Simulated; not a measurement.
C2H8ClNSi, SMILES `C[SiH](Cl)CN`, relaxed with RKS PBE-D4/def2-SVP from a rough embedded geometry. The force threshold is 0.03 eV/Å; the program also tests the step.

Total charge 0; spin multiplicity 1.

Start:

```xyz
13

C     1.867    0.487   -0.770
Si    0.047    0.413   -0.698
Cl   -0.533   -0.823   -2.202
C    -0.619   -0.339    0.939
N    -2.008   -0.425    1.019
H     2.223    0.953   -1.705
H     2.229    1.208    0.032
H     2.320   -0.435   -0.585
H    -0.586    1.764   -1.002
H    -0.116   -1.297    1.057
H    -0.200    0.339    1.733
H    -2.305   -0.833    1.879
H    -2.319   -1.012    0.304
```

```
step  energy (eV)  largest force (eV/Å)  largest move (Å)
   1  -24072.8779                 2.612             0.000
   2  -24073.2430                 0.823             0.151
   3  -24073.2894                 0.276             0.071
   4  -24073.2957                 0.088             0.032
   5  -24073.2973                 0.044             0.026
   6  -24073.2975                 0.036             0.030
   7  -24073.2976                 0.012             0.009
```

End:

```xyz
13

C     1.901    0.512   -0.766
Si    0.025    0.451   -0.660
Cl   -0.694   -0.821   -2.177
C    -0.578   -0.295    0.972
N    -2.029   -0.456    0.949
H     2.230    0.891   -1.754
H     2.309    1.187    0.015
H     2.337   -0.497   -0.620
H    -0.583    1.802   -0.902
H     0.027   -1.219    1.179
H    -0.293    0.434    1.766
H    -2.362   -0.896    1.816
H    -2.290   -1.092    0.184
```

Hardware: 4 threads of an Arm Neoverse V2 on a shared host. Wall time 9.5 s, peak host memory 0.17 GiB.
